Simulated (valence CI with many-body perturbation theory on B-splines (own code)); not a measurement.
**Hs VI: electric-dipole lines**

Method: configuration interaction combined with many-body perturbation theory (CI+MBPT): three valence electrons over a frozen Dirac-Fock core [Rn] 5f14, a basis of 7 s, 7 p, 8 d, 6 f, 4 g, 1 h functions for each j, with the one-electron correlation potential Σ1, the two-electron term Σ2, the three-electron term Σ3, Breit, model QED; selected CI, second order for the rest, scaled by the run's own slope (own B-spline code, finite nucleus).

No measured levels were compared; by estimate terms of the open shell hold to 2 to 4 % of their energy, and close levels can change places; different configurations can be misplaced against each other by 1,000 to 8,000 cm⁻¹. The list stops below the first excitations out of the core.

Lines 351 to 400 of 600 in falling wavelength, among levels below 242160 cm⁻¹, chosen from the strongest by gf and those to the six lowest levels. Wavelengths and rates use the calculated energies, so an error of 2000 cm⁻¹ moves a line at 685.1 Å by 1.4 % and its rate by three times that or more. Electric multipoles are in the length gauge, E1 and E2 with the static RPA response of the core. Weak lines are less certain than strong ones. Lines between different terms over intervals too small for the method are left out, as are lines whose strength nearly cancels. Where a level lies close to another of its J and parity, the split of strength between their lines is uncertain. The highest levels of a list are the least certain.

Levels are named by their leading jj configuration (3d3/2^4 stands for four electrons in 3d with j = 3/2), which in mixed levels can hold well under half, so a name can repeat and another be missing. Letters in brackets count levels of one name in rising energy.

```csv
λ vac (Å),Upper,Lower,A (s⁻¹),S (a.u.) with core polarisation,S without
685.1,(6d3/2 6d5/2 7p1/2) J=3/2 [a],(6d3/2^3) J=3/2,3.23e+07,2.05e-02,2.74e-02
683.3,(6d5/2^2 7p3/2) J=5/2 [a],(6d3/2 6d5/2^2) J=3/2 [b],7.91e+08,7.47e-01,8.99e-01
682.7,(6d3/2 6d5/2 7p3/2) J=3/2 [c],(6d5/2^3) J=3/2,1.49e+09,9.33e-01,1.15e+00
682.5,(6d3/2 7s 7p1/2) J=3/2 [a],(6d3/2^2 6d5/2) J=3/2,1.47e+08,9.23e-02,1.08e-01
682.1,(6d5/2^2 7p3/2) J=11/2,(6d3/2 6d5/2 7s) J=9/2,6.80e+07,1.28e-01,1.85e-01
682.0,(6d5/2^2 7p1/2) J=7/2,(6d3/2^2 6d5/2) J=7/2,7.36e+06,9.22e-03,1.25e-02
681.9,(6d5/2^2 7p1/2) J=9/2,(6d3/2^2 6d5/2) J=9/2,1.09e+08,1.70e-01,2.41e-01
679.3,(6d5/2^2 7p1/2) J=5/2,(6d3/2^2 6d5/2) J=7/2,1.58e+09,1.47e+00,1.86e+00
678.2,(6d5/2^2 7p3/2) J=5/2 [a],(6d3/2 6d5/2 7s) J=5/2 [b],3.53e+08,3.26e-01,4.12e-01
678.2,(7s^2 7p1/2) J=1/2,(6d3/2 6d5/2 7s) J=1/2,1.11e+09,3.41e-01,4.32e-01
676.6,(6d3/2 6d5/2 7p3/2) J=1/2 [b],(6d5/2^3) J=3/2,1.87e+09,5.72e-01,6.88e-01
675.9,(6d5/2^2 7p3/2) J=5/2 [b],(6d5/2^3) J=5/2,8.33e+08,7.62e-01,8.90e-01
675.8,(6d3/2^2 7p3/2) J=3/2 [b],(6d3/2 6d5/2^2) J=1/2,7.28e+08,4.44e-01,5.55e-01
675.8,(6d3/2 6d5/2 7p3/2) J=5/2 [b],(6d3/2 6d5/2^2) J=5/2 [b],6.06e+08,5.54e-01,6.44e-01
675.7,(6d5/2^2 7p3/2) J=5/2 [b],(6d3/2 6d5/2 7s) J=7/2 [b],6.74e+08,6.15e-01,7.77e-01
675.2,(6d3/2 6d5/2 7p3/2) J=7/2 [b],(6d3/2 6d5/2^2) J=5/2 [a],3.24e+08,3.94e-01,5.13e-01
674.5,(6d3/2 6d5/2 7p3/2) J=5/2 [a],(6d3/2 6d5/2^2) J=3/2 [a],3.36e+08,3.05e-01,3.53e-01
673.7,(6d3/2 6d5/2 7p1/2) J=1/2,(6d3/2^3) J=3/2,1.14e+08,3.44e-02,4.71e-02
673.5,(6d3/2^2 7p3/2) J=1/2,(6d3/2^2 6d5/2) J=1/2,1.81e+09,5.45e-01,6.64e-01
673.5,(6d5/2^2 7p1/2) J=9/2,(6d3/2^2 6d5/2) J=7/2,1.08e+08,1.62e-01,2.32e-01
673.2,(6d5/2^2 7p3/2) J=7/2 [b],(6d3/2 6d5/2 7s) J=5/2 [b],2.31e+08,2.78e-01,3.28e-01
672.7,(6d3/2 7s 7p3/2) J=7/2,(6d5/2^3) J=5/2,2.18e+08,2.63e-01,3.44e-01
672.6,(6d5/2 7s 7p1/2) J=7/2,(6d3/2 6d5/2^2) J=5/2 [a],1.04e+08,1.25e-01,1.61e-01
672.5,(6d3/2 7s 7p3/2) J=7/2,(6d3/2 6d5/2 7s) J=7/2 [b],1.11e+08,1.33e-01,1.62e-01
671.3,(6d5/2^2 7p3/2) J=7/2 [b],(6d3/2 6d5/2 7s) J=9/2,1.06e+08,1.27e-01,1.53e-01
671.3,(6d3/2 6d5/2 7p3/2) J=5/2 [b],(6d3/2 6d5/2^2) J=7/2 [b],2.31e+09,2.06e+00,2.54e+00
670.3,(6d5/2^2 7p3/2) J=1/2,(6d3/2 6d5/2^2) J=3/2 [b],4.49e+09,1.34e+00,1.65e+00
670.2,(6d5/2^2 7p3/2) J=5/2 [b],(6d3/2 6d5/2 7s) J=3/2 [b],1.51e+08,1.35e-01,1.82e-01
670.1,(6d3/2 6d5/2 7p3/2) J=3/2 [a],(6d3/2 6d5/2^2) J=3/2 [a],1.36e+09,8.11e-01,9.76e-01
668.7,(6d3/2 7s 7p3/2) J=5/2,(6d3/2 6d5/2^2) J=3/2 [b],4.79e+08,4.24e-01,4.99e-01
667.8,(6d3/2 6d5/2 7p1/2) J=5/2 [b],(6d3/2^3) J=3/2,1.60e+08,1.41e-01,2.03e-01
667.1,(6d3/2^2 7p3/2) J=3/2 [a],(6d3/2^2 6d5/2) J=1/2,5.77e+08,3.38e-01,4.22e-01
667.0,(6d3/2 6d5/2 7p3/2) J=5/2 [c],(6d3/2 6d5/2^2) J=5/2 [b],1.66e+08,1.46e-01,1.88e-01
666.8,(6d5/2^2 7p3/2) J=3/2 [a],(6d3/2 6d5/2^2) J=3/2 [b],7.25e+08,4.24e-01,4.90e-01
666.6,(6d3/2 7s 7p3/2) J=3/2 [b],(6d3/2 6d5/2 7s) J=1/2,5.22e+08,3.05e-01,3.71e-01
663.8,(6d5/2^2 7p3/2) J=7/2 [a],(6d3/2 6d5/2 7s) J=5/2 [a],1.53e+08,1.76e-01,2.37e-01
663.8,(6d3/2 6d5/2 7p3/2) J=5/2 [d],(6d3/2 6d5/2^2) J=5/2 [b],6.40e+08,5.55e-01,7.01e-01
663.7,(6d3/2 7s 7p3/2) J=5/2,(6d3/2 6d5/2 7s) J=5/2 [b],7.97e+08,6.90e-01,8.25e-01
663.6,(6d3/2^2 7p3/2) J=7/2,(6d3/2^2 6d5/2) J=9/2,4.41e+09,5.09e+00,6.21e+00
662.6,(6d3/2 6d5/2 7p3/2) J=5/2 [c],(6d3/2 6d5/2^2) J=7/2 [b],4.66e+08,4.02e-01,4.92e-01
662.3,(6d5/2^2 7p3/2) J=5/2 [a],(6d3/2 6d5/2 7s) J=5/2 [a],2.25e+08,1.93e-01,2.41e-01
661.9,(6d5/2^2 7p3/2) J=3/2 [a],(6d3/2 6d5/2 7s) J=5/2 [b],1.03e+09,5.87e-01,7.09e-01
661.2,(6d3/2 7s 7p1/2) J=3/2 [a],(6d3/2^2 6d5/2) J=5/2 [a],4.84e+08,2.76e-01,3.46e-01
661.2,(6d3/2 6d5/2 7p3/2) J=5/2 [e],(6d5/2^3) J=3/2,3.32e+08,2.84e-01,3.25e-01
660.5,(6d3/2^2 7p3/2) J=1/2,(6d3/2^2 6d5/2) J=3/2,8.04e+08,2.29e-01,2.72e-01
660.4,(6d3/2 6d5/2 7p3/2) J=3/2 [b],(6d3/2 6d5/2^2) J=5/2 [a],6.06e+09,3.44e+00,4.23e+00
660.3,(6d3/2 6d5/2 7p3/2) J=7/2 [c],(6d3/2 6d5/2^2) J=7/2 [b],2.25e+09,2.55e+00,3.10e+00
660.3,(6d3/2 6d5/2 7p3/2) J=9/2 [a],(6d3/2 6d5/2^2) J=9/2,1.19e+09,1.68e+00,2.07e+00
659.7,(6d3/2 6d5/2 7p3/2) J=3/2 [c],(6d3/2 6d5/2^2) J=5/2 [b],2.26e+09,1.28e+00,1.58e+00
659.4,(6d3/2 6d5/2 7p3/2) J=5/2 [d],(6d3/2 6d5/2^2) J=7/2 [b],8.33e+08,7.07e-01,8.57e-01
```

Timing: the calculation behind this took 1.7 min (wall time) on one thread of Intel Xeon at 2.3 GHz. The host was shared with other jobs.
